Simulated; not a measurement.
`N#CO[SiH3]` + `[OH][SnH3]` → `[SiH3][O][SnH3]` + `N#CO` at 400 K and 1 bar (ligand exchange at the Si–O bond).

Computed with an electronic-structure code on PBE0-D4/def2-TZVP structures; ΔE is electronic, products minus reactants. CCSD(T)/CBS adds triple-zeta CCSD(T) − MP2 to the extrapolated MP2 energy (def2 sets, frozen cores). This one scheme is used for every species. def2 core potentials past Kr. For Sn outer-core shells are correlated without core-valence functions, which leaves a few kJ/mol of doubt a bond. One conformer a species, not always the lowest.

```csv
species,CCSD(T)/CBS energy (Eh),H − E (kJ/mol),S (J/(mol·K))
`N#CO[SiH3]`,-458.79584,124.5,327.0
`[OH][SnH3]`,-291.59405,108.6,309.2
`[SiH3][O][SnH3]`,-581.91447,160.4,398.3
`N#CO`,-168.48100,73.4,255.2
```

H − E and S are ideal-gas, rigid-rotor, harmonic terms from PBE0-D4/def2-TZVP, for one conformer and one mirror image of each species. 1 Eh = 2625.50 kJ/mol, R = 8.31446 J/(mol·K).

Problem. By hand: ΔE, ΔH, ΔS and ΔG.

Solution. ΔE = (-581.91447) + (-168.48100) − (-458.79584) − (-291.59405) = -0.00558 Eh = -14.7 kJ/mol. Δ(H − E) = 160.4 + 73.4 − 124.5 − 108.6 = 0.7, so ΔH = -14.0 kJ/mol. ΔS = 398.3 + 255.2 − 327.0 − 309.2 = 17.3 J/(mol·K). ΔG = -14.0 − 400 × (17.3)/1000 = -20.9 kJ/mol.

Problem. By hand: the equilibrium constant, and the temperature at which ΔG would vanish if ΔH and ΔS stayed fixed.

Solution. log₁₀ K = −ΔG/(RT ln 10) = 2.7. ΔH and −TΔS have one sign here, so there is no such temperature.

TΔS isn't small against ΔH here. A doubt of 5 kJ/mol in ΔE shifts log₁₀ K by 0.7 here. Other conformers and mirror images would add mixing entropy, several J/(mol·K) or more a flexible species. Modes under 60 cm⁻¹, often nearly free rotors, make the harmonic entropy too high. These are equilibria of isolated gas molecules and say nothing of rates. Largest T1 diagnostic: 0.014 (customary marks: 0.02 for closed shells, 0.045 for open ones).

Wall-clock times of runs on species here (4 to 9 atoms): PBE0-D4/def2-TZVP relaxation (4 runs), 5.5 to 27 s each; PBE0-D4/def2-TZVP vibrational analysis (4 runs), 21 s to 1.7 min each. They ran on 2 to 4 threads of AMD EPYC 7R13 or Arm Neoverse V1 (where recorded). Some hosts were shared, so the times are rough. The program was a development build.
